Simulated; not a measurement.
Reactions of C$_{2}$H$_{8}$GeS (`C[S][GeH2][CH3]`).

Computed with an electronic-structure code on PBE0-D4/def2-TZVP structures; ΔE is electronic, products minus reactants. CCSD(T)/CBS is the MP2 limit (def2-TZVPP, def2-QZVPP) plus CCSD(T) − MP2 in def2-TZVPP, frozen cores. This one scheme is used for every species. DFT in def2-TZVPP. B3LYP here is the variant with VWN-RPA as its local correlation; programs differ in this. Triplets are unrestricted, without spin–orbit coupling. Elements past krypton have def2 core potentials. For Ge, Te outer-core shells are correlated without core-valence functions, which leaves a few kJ/mol of doubt a bond. Scalar relativity is left out up to krypton. Each species was taken in one conformer, which may not be the lowest.

```csv
reaction,CCSD/CBS(def2) (kcal/mol),r2SCAN-D4 (kcal/mol),B3LYP-D4 (kcal/mol),ωB97X-V (kcal/mol),CCSD(T)/CBS(def2) (kcal/mol)
`C[S][GeH2][CH3]` + H₂ → `C[S][GeH3]` + CH₄,-8.5,-8.3,-8.9,-8.7,-7.5
`C[S][GeH2][CH3]` + `N[Si](O)(F)Cl` → `CN[Si](O)(F)Cl` + `[CH3][GeH2][SH]`,6.3,6.5,5.7,5.6,6.7
`C[S][GeH2][CH3]` → `C[S][GeH3]` + `[CH2]` (triplet),110.0,106.8,110.2,114.3,112.8
`C[S][GeH2][CH3]` → `[CH3][GeH2][CH2]S`,14.3,15.6,15.5,14.8,14.3
`C[S][GeH2][CH3]` + `C[SiH2]O` → `C[SiH2][O][GeH2][CH3]` + CH₃SH,0.2,1.3,0.2,-0.2,0.7
`C[S][GeH2][CH3]` + `OC[TeH]` → `C[S][GeH2][OH]` + `CC[TeH]`,-20.9,-19.1,-19.2,-20.1,-20.7
`C[S][GeH2][CH3]` + SiH₄ → `C[S][GeH2][SiH3]` + CH₄,-7.3,-9.1,-8.8,-7.3,-7.6
`C[S][GeH2][CH3]` + H₂O → `C[S][GeH2][OH]` + CH₄,-9.3,-11.7,-11.6,-11.2,-9.3
`C[S][GeH2][CH3]` + `O=CO[SiH3]` → `CC(=O)O[SiH3]` + `C[S][GeH3]`,0.9,-0.2,0.3,-0.2,1.2
`C[S][GeH2][CH3]` + `BNCO` → `BNCOC` + `C[S][GeH3]`,20.2,19.0,18.2,18.2,20.5
```

Largest T1 diagnostic: 0.016, for `O=CO[SiH3]`.

Wall times of runs on species here (2 to 15 atoms): PBE0-D4/def2-TZVPP single point (22 runs), 0.05 to 6 s each on 2 to 4 threads, plus one NVIDIA H100 GPU for one of the runs; PBE0-D4/def2-TZVP vibrational analysis (16 runs), 0.15 s to 2.3 min each on 2 to 4 threads. They ran on various AMD EPYC, Arm Neoverse and Intel Xeon processors (where recorded). Some hosts and some GPUs were shared with other jobs. The program was a development build.
